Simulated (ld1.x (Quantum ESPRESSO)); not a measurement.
# platinum (Pt) PAW: all-electron and pseudo phase curves

| Property | Result |
| --- | --- |
| Element | platinum |
| Generator | ld1.x (Quantum ESPRESSO) 7.5 |
| Type | PAW |
| Functional | PBE |
| Relativity | scalar-relativistic |
| Frozen core | [Kr] 4d10 4f14 |
| Valence charge | 18 |
| Reference configuration | 5s2 5p6 5d9 6s1 6p0 |
| Partial waves | 5s (bound): rcut 1.40, rcutus 1.70 bohr; 6s (bound): rcut 1.40, rcutus 1.70 bohr; 5p (bound): rcut 1.45, rcutus 1.65 bohr; 6p (bound, empty): rcut 1.45, rcutus 1.65 bohr; 5d (bound): rcut 1.30, rcutus 1.60 bohr; 5d channel at 4.9 Ry: rcut 1.30, rcutus 1.60 bohr |
| Local potential | all-electron potential smoothed inside 1.55 bohr (lloc = -1) |
| Core correction | a·sin(br)/r model core, default radius (core density twice the valence density) |
| Augmentation charge | BESSEL, radius 1.30 bohr |

The phase is arctan(r·u′/u) with u = r·R(r), unwrapped; energies in Ry, scanned from -9 to 5 Ry. A pole is an energy at which the radial function vanishes at the test radius. The pseudo phase is shifted by a multiple of π to meet the all-electron one at the reference energy, and phase errors are pseudo minus all-electron; the curves can meet again beyond the range given. Levels narrower than the energy grid can be missing from the lists of poles.

```
channel  radius (bohr)  reference energy (Ry)  poles, all-electron  poles, pseudo  unbroken range about the reference energy with phases within 0.05 rad  phase error 1 Ry above the reference energy (rad)
      s           1.84                  -0.42                -7.22          -7.22                                                        the whole range                                             +0.000
      p           1.84                  -0.06                -3.45          -3.45                                                        the whole range                                             +0.000
      d           1.84                  -0.45                 1.55           1.55                                                        the whole range                                             +0.000
```

The ghost test of this file was not conclusive. Its overlap operator is not positive definite in a basis up to 400 Ry (lowest eigenvalue p -0.04, d -0.26), so the file is unfit for use: the generalised eigenproblem breaks down once the basis is large enough, and its test numbers describe a broken file.

Phases in the d channel:

```csv
E (Ry),all-electron,pseudo
-9.00,1.382,1.382
-8.52,1.376,1.376
-8.04,1.369,1.369
-7.56,1.362,1.362
-7.08,1.353,1.354
-6.60,1.344,1.344
-6.12,1.333,1.333
-5.64,1.320,1.321
-5.16,1.305,1.306
-4.68,1.287,1.288
-4.20,1.264,1.265
-3.72,1.235,1.236
-3.24,1.196,1.197
-2.76,1.140,1.140
-2.28,1.052,1.052
-1.80,0.895,0.895
-1.32,0.559,0.559
-0.84,-0.180,-0.180
-0.36,-0.919,-0.919
0.12,-1.257,-1.257
0.60,-1.418,-1.417
1.08,-1.510,-1.510
1.56,-1.572,-1.572
2.04,-1.619,-1.619
2.52,-1.658,-1.658
3.00,-1.693,-1.693
3.48,-1.727,-1.726
3.96,-1.761,-1.761
4.44,-1.799,-1.799
4.92,-1.843,-1.843
```

Timing: the calculation behind this took 2.7 s (wall time) on one thread (processor not recorded).
